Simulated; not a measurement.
Two members of one family (Ln(OMe)3), computed with an electronic-structure code in the gas phase; def2 core potentials for Gd, Pr, no spin–orbit coupling. HOMO and LUMO are taken over both spins. With an open 4f shell the SCF may have ended above the lowest state. The structures are stationary points that may keep the symmetry of their start.

First: Pr(OMe)3 (triplet, charge 0, r2SCAN-D4/def2-SVP geometry).

```xyz
16

Pr   -0.684    1.011   -0.450
O    -1.313    0.688    1.526
C    -1.512    0.326    2.850
H    -2.568    0.052    3.048
H    -1.255    1.149    3.549
H    -0.893   -0.548    3.139
O    -1.067   -0.623   -1.710
C    -1.083   -1.806   -2.432
H    -1.747   -1.737   -3.320
H    -1.448   -2.659   -1.825
H    -0.075   -2.080   -2.805
O     1.381    1.357   -0.443
C     2.758    1.242   -0.310
H     3.147    1.861    0.523
H     3.287    1.567   -1.229
H     3.073    0.198   -0.111
```

```json
{"level": "PBE-D4/def2-SVP", "HOMO (eV)": "-3.04", "LUMO (eV)": "-2.52", "gap (eV)": "0.52"}
{"level": "PBE-D4/def2-TZVP", "HOMO (eV)": "-3.33", "LUMO (eV)": "-2.78", "gap (eV)": "0.55"}
{"level": "r2SCAN-D4/def2-TZVP", "HOMO (eV)": "-3.85", "LUMO (eV)": "-2.49", "gap (eV)": "1.36"}
{"level": "PBE0-D4/def2-SVP", "HOMO (eV)": "-6.34", "LUMO (eV)": "-1.15", "gap (eV)": "5.19"}
{"level": "PBE0-D4/def2-TZVP", "HOMO (eV)": "-6.59", "LUMO (eV)": "-1.25", "gap (eV)": "5.34"}
```

Metal–donor distances: 3 × O 2.09 to 2.10 Å.

Second: Gd(OMe)3 (octet, charge 0, r2SCAN-D4/def2-SVP geometry).

```tsv
atom	x (Å)	y (Å)	z (Å)
Gd1	0.1963	-1.0661	-0.3158
O2	0.9115	0.1224	-1.8135
C3	1.3079	1.1273	-2.6791
H4	0.9456	0.9511	-3.7131
H5	2.4126	1.2172	-2.7368
H6	0.9211	2.1198	-2.3703
O7	-1.8256	-0.8954	-0.0861
C8	-3.1373	-0.5181	0.1361
H9	-3.8484	-1.3272	-0.1315
H10	-3.4254	0.3699	-0.4626
H11	-3.3275	-0.2670	1.2003
O12	1.1948	-0.7941	1.4439
C13	1.7858	-0.3572	2.6165
H14	2.8385	-0.0400	2.4629
H15	1.8001	-1.1512	3.3923
H16	1.2499	0.5087	3.0569
```

Question: Estimate how these quantities change from the first to the second (second minus first).

Answer: 
```
              level  Δ HOMO (eV)  Δ LUMO (eV)  Δ gap (eV)
    PBE-D4/def2-SVP        -2.00         0.37        2.37
   PBE-D4/def2-TZVP        -2.01         0.35        2.36
r2SCAN-D4/def2-TZVP        -1.76         0.65        2.41
   PBE0-D4/def2-SVP        -0.26        -0.25        0.01
  PBE0-D4/def2-TZVP        -0.26        -0.32       -0.06
```

Metal–donor distances: 3 × O 2.04 Å.

Wall-clock times with 16 atoms in the input: PBE-D4/def2-SVP single point (2 runs), 6.5 to 31 s each; PBE0-D4/def2-SVP single point (2 runs), 9 to 50 s each; PBE-D4/def2-TZVP single point (3 runs), 11 to 92 s each; r2SCAN-D4/def2-TZVP single point (2 runs), 22 s to 2.9 min each; PBE0-D4/def2-TZVP single point (2 runs), 29 s to 3.4 min each; r2SCAN-D4/def2-SVP relaxation (2 runs), 2.4 to 12 min each. They ran on 4 threads of Arm Neoverse V2 or Intel Xeon at 2.7 GHz. Launch command: `dft run in.yaml --threads 4 --pin off --events-out ev --progress --plain --max-ram 6963MiB`. The times give a sense of scale, and aren't a controlled comparison. The hosts were shared, and the program was a development build.
